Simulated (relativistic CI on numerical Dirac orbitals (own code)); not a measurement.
## Level scheme of Hs II

These numbers are calculated, not measured: Dirac-Coulomb-Breit CI, KLI orbitals optimised for each configuration, a model potential for QED, valence Slater integrals scaled by 0.85, P86 correlation energy added to each configuration (own radial code, finite nucleus).

Configurations in the expansion (outside the closed core [Rn] 5f14): 6d5.7s2, 6d6.7s, 6d7, 6d5.7s.7p, 6d6.7p, 6d4.7s2.7p, 6d5.7s.7d, 6d4.7s2.6f, 6d6.7d, 6d5.7s.8s, 6d6.6f, 6d4.7s2.8s, 6d4.7s2.8p, 6d6.8s, 6d4.7s2.7d, 6d4.7s2.9s, 6d5.7s.8p, 6d4.7s2.8d, 6d4.7s2.9p, 6d5.7s.6f, 6d4.7s2.7f, 6d4.7s2.10s, 6d4.7s2.10p, 6d5.7s.9p, 6d4.7s2.8f, 6d4.7s2.9f, 6d3.7s2.7p.8s. Double excitations out of closed p, d and f shells are left out; levels of such configurations are missing from the list, as are those of other unlisted configurations, and high levels can miss mixing partners.

The lowest level is 6d5.7s2 6S_5/2, with 47 % of that term; Hund's rules for 6d5.7s2 give 6S with J = 5/2, in agreement.

```tsv
No.	Configuration	Term	J	E (cm⁻¹)	%	Next component (%)	jj configuration (%)
1	6d5.7s2	6S	5/2	0.0	47	27 4P	6d5/2 (49)
2	6d5.7s2	6S	5/2	10251.2	31	17 2F	6d3/2^3 6d5/2^2 (34)
3	6d6(5D).7s	6D	9/2	10511.3	76	18 4F	6d5/2^2 7s (59)
4	6d5.7s2	4P	3/2	13706.5	31	26 4D	6d3/2^3 6d5/2^2 (61)
5	6d6(5D).7s	6D	5/2	15515.3	32	23 4P	6d5/2^2 7s (36)
6	6d5.7s2	4P	1/2	16185.1	37	16 6d6.7s 4P	6d3/2^3 6d5/2^2 (41)
7	6d6(5D).7s	6D	7/2	16482.8	50	10 6d5.7s2 4G	6d3/2^3 6d5/2^3 7s (39)
8	6d6(5D).7s	6D	7/2	16529.6	31	24 6d5.7s2 4G	6d3/2^3 6d5/2^2 (53)
9	6d6(5D).7s	6D	5/2	18920.5	21	19 6d5.7s2 4D	6d3/2^3 6d5/2^2 (42)
10	6d6(5D).7s	6D	3/2	19113.8	43	11 4P	6d5/2^2 7s (37)
11	6d5.7s2	4G	11/2	19206.0	58	23 2H	6d3/2^3 6d5/2^2 (74)
12	6d5.7s2	4G	9/2	20020.0	53	15 4F	6d3/2^3 6d5/2^2 (68)
13	6d5.7s2	4D	7/2	21201.1	20	16 2F	6d3/2^3 6d5/2^2 (43)
14	6d6(5D).7s	6D	1/2	22266.4	64	12 4P	6d3/2^3 6d5/2^3 7s (28)
15	6d5.7s2	2F	7/2	23012.8	18	16 4G	6d5/2^2 7s (32)
16	6d5.7s2	2D	5/2	24083.6	18	14 6d6.7s 6D	6d3/2^2 6d5/2^3 (34)
17	6d5(6S).7s<7S>.7p	8P°	5/2	24155.5	68	16 6P°	6d3/2^3 6d5/2^2 7s 7p1/2 (41)
18	6d6(3G).7s	4G	9/2	24385.7	18	16 2G	6d3/2^3 6d5/2^3 7s (39)
19	6d6(5D).7s	6D	3/2	25201.1	33	18 6d5.7s2 4P	6d3/2^3 6d5/2^3 7s (31)
20	6d5.7s2	4D	1/2	26598.4	60	15 6d6.7s 4D	6d3/2^2 6d5/2^3 (69)
21	6d4(3P).7p	4D°	1/2	27276.4	28	18 6F°	6d3/2^4 7p1/2 (79)
22	6d5.7s2	4D	3/2	27635.7	38	26 2D	6d3/2^2 6d5/2^3 (41)
23	6d5.7s2	2D	5/2	28434.5	16	15 4D	6d3/2^2 6d5/2^3 (47)
24	6d5(6S).7s<7S>.7p	8P°	7/2	28709.3	44	29 6P°	6d3/2^3 6d5/2^2 7s 7p1/2 (34)
25	6d6(1G).7s	2G	7/2	28886.1	20	17 4H	6d3/2^2 6d5/2^3 (37)
26	6d5.7s2	2I	11/2	29078.0	41	22 6d6.7s 4G	6d3/2^2 6d5/2^3 (42)
27	6d6(3P).7s	4P	5/2	30618.0	29	11 6d5.7s2 4D	6d3/2^2 6d5/2^4 7s (30)
28	6d5.7s2	4F	3/2	30856.7	43	14 2D	6d3/2^3 6d5/2^2 (30)
29	6d6(1S).7s	2S	1/2	31923.6	29	23 6d5.7s2 2S	6d5/2^2 7s (28)
30	6d6(3H).7s	4H	13/2	32087.5	82	14 2I	6d3/2^3 6d5/2^3 7s (88)
31	6d7	4F	9/2	32586.2	21	20 6d5.7s2 4F	6d3/2^2 6d5/2^3 (38)
32	6d4(5D).7p	4P°	1/2	33066.4	26	21 6D°	6d3/2^3 6d5/2 7p1/2 (72)
33	6d6(3F).7s	4F	5/2	33121.5	32	11 6d5.7s2 2F	6d3/2^3 6d5/2^3 7s (37)
34	6d6(3H).7s	4H	9/2	33637.7	28	23 6d5.7s2 2G	6d3/2^2 6d5/2^3 (43)
35	6d6(3H).7s	4H	11/2	33794.7	51	18 6d5.7s2 2I	6d3/2^3 6d5/2^3 7s (55)
36	6d6(3F).7s	4F	3/2	34237.2	39	31 6d5.7s2 2D	6d3/2^3 6d5/2^3 7s (35)
37	6d5.7s2	2I	13/2	34948.0	95	5 6d6.7s 4H	6d3/2^2 6d5/2^3 (95)
38	6d5.7s2	2G	7/2	35234.4	52	9 2F	6d3/2^2 6d5/2^3 (53)
39	6d4(5D).7p	6F°	3/2	35432.9	44	21 4D°	6d3/2^3 6d5/2 7p1/2 (65)
40	6d4(5D).7p	6D°	3/2	35709.4	19	17 6d5.7s.7p 6D°	6d5/2 7s 7p1/2 (25)
41	6d5.7s2	4P	5/2	36789.4	25	15 2F	6d3/2^2 6d5/2^3 (25)
42	6d6(3F).7s	4F	7/2	37007.4	19	17 6d5.7s2 2F	6d3/2^2 6d5/2^4 7s (42)
43	6d5(4D).7s<5D>.7p	6D°	5/2	37459.4	16	14 6F°	6d5/2 7s 7p1/2 (34)
44	6d6(1D).7s	2D	5/2	37625.0	27	16 6d5.7s2 4F	6d3/2^3 6d5/2^3 7s (39)
45	6d6(3H).7s	4H	7/2	37838.7	21	19 4D	6d3/2^3 6d5/2^3 7s (44)
```

Energies count from the lowest computed level; ° marks odd parity. Percentages are summed over parent terms; the parents shown are those of the largest component, closed shells are left out there, and <> holds an intermediate term. Filled j subshells are mostly left out of the jj labels.

The mean weight of the leading LS term, summed over parents, in these 45 levels is 38 %, and that of the leading jj configuration (from the same eigenvectors) 46 %.

Correlation outside the listed configurations is missing or only estimated: errors of thousands of cm⁻¹ between configurations and terms are usual at this charge. Rates and lifetimes follow the computed energies and can be off by large factors. The fine structure of a lone outer electron comes out too small, for d and f at times inverted, and misplaced configurations move strength between like terms.

LS names give the leading component of a level, which can be under half, so a name can repeat, a term be missing and a line seem to break the LS rules.

Timing: the calculation behind this took 8.8 s on one thread of Arm Neoverse V2. The host was shared, so the time is rough.
